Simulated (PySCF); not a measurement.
# Core levels of Ag(PMe3)I (C[P](C)(C)->[Ag][I], C3H9AgIP)

Geometry:
| atom | x (Å) | y (Å) | z (Å) |
| --- | --- | --- | --- |
| Ag1 | 0.014 | -0.009 | -2.582 |
| P2 | 0.002 | -0.009 | -0.211 |
| C3 | 1.276 | -1.061 | 0.573 |
| C4 | 0.272 | 1.629 | 0.556 |
| C5 | -1.558 | -0.587 | 0.547 |
| H6 | 1.203 | -1.025 | 1.671 |
| H7 | 2.273 | -0.720 | 0.261 |
| H8 | 1.150 | -2.099 | 0.233 |
| H9 | 1.237 | 2.032 | 0.219 |
| H10 | -0.517 | 2.321 | 0.226 |
| H11 | 0.268 | 1.564 | 1.655 |
| H12 | -2.384 | 0.057 | 0.213 |
| H13 | -1.769 | -1.612 | 0.209 |
| H14 | -1.500 | -0.569 | 1.646 |
| I15 | -0.001 | 0.013 | -5.171 |

Calculated values (PySCF 2.14.0): core levels, PBE0/pcSseg-1 (x2c-TZVPall-2c with s functions decontracted on Ag, x2c-TZVPall-2c with s functions decontracted on I), gas phase, Gaussian nuclear model, structure from PBE0-D3(BJ)/def2-SVP.

Spinor energies are not binding energies: they lack relaxation and carry the functional's self-interaction error, while the splittings of deep shells compare well with spectra.

Task: List the spinor energies −ε of I15 between 25 eV and 9 keV with their spin–orbit splittings (2c X2C, spin–orbit coupling included (SNSO)).

Result: 
| shell | −ε (eV) | splitting (eV) |
| --- | --- | --- |
| 2s | 5124.1 |  |
| 2p1/2 | 4803.9 | 298.12 |
| 2p3/2 | 4505.8 |  |
| 3s | 1043.1 |  |
| 3p1/2 | 910.6 | 56.66 |
| 3p3/2 | 854.0 |  |
| 3d3/2 | 621.1 | 11.72 |
| 3d5/2 | 609.4 |  |
| 4s | 185.60 |  |
| 4p1/2 | 138.82 | 11.08 |
| 4p3/2 | 127.74 |  |
| 4d3/2 | 52.00 | 1.74 |
| 4d5/2 | 50.26 |  |

Task: List the spinor energies −ε of Ag1 between 25 eV and 9 keV with their spin–orbit splittings (two-component X2C with spin–orbit coupling (screened-nuclear two-electron part)).

Result: 
```json
{"shell": "2s", "−ε (eV)": "3758.6", "splitting (eV)": ""}
{"shell": "2p1/2", "−ε (eV)": "3490.0", "splitting (eV)": "175.00"}
{"shell": "2p3/2", "−ε (eV)": "3315.0", "splitting (eV)": ""}
{"shell": "3s", "−ε (eV)": "699.0", "splitting (eV)": ""}
{"shell": "3p1/2", "−ε (eV)": "591.9", "splitting (eV)": "31.26"}
{"shell": "3p3/2", "−ε (eV)": "560.7", "splitting (eV)": ""}
{"shell": "3d3/2", "−ε (eV)": "371.5", "splitting (eV)": "6.17"}
{"shell": "3d5/2", "−ε (eV)": "365.4", "splitting (eV)": ""}
{"shell": "4s", "−ε (eV)": "100.98", "splitting (eV)": ""}
{"shell": "4p1/2", "−ε (eV)": "66.79", "splitting (eV)": "5.19"}
{"shell": "4p3/2", "−ε (eV)": "61.61", "splitting (eV)": ""}
```

Time and hardware: the PySCF run behind this (15 atoms in its input) took 14 min on one thread of Arm Neoverse V1, with a peak memory of 2.3 GiB. The host was shared with other jobs, which can slow a run.
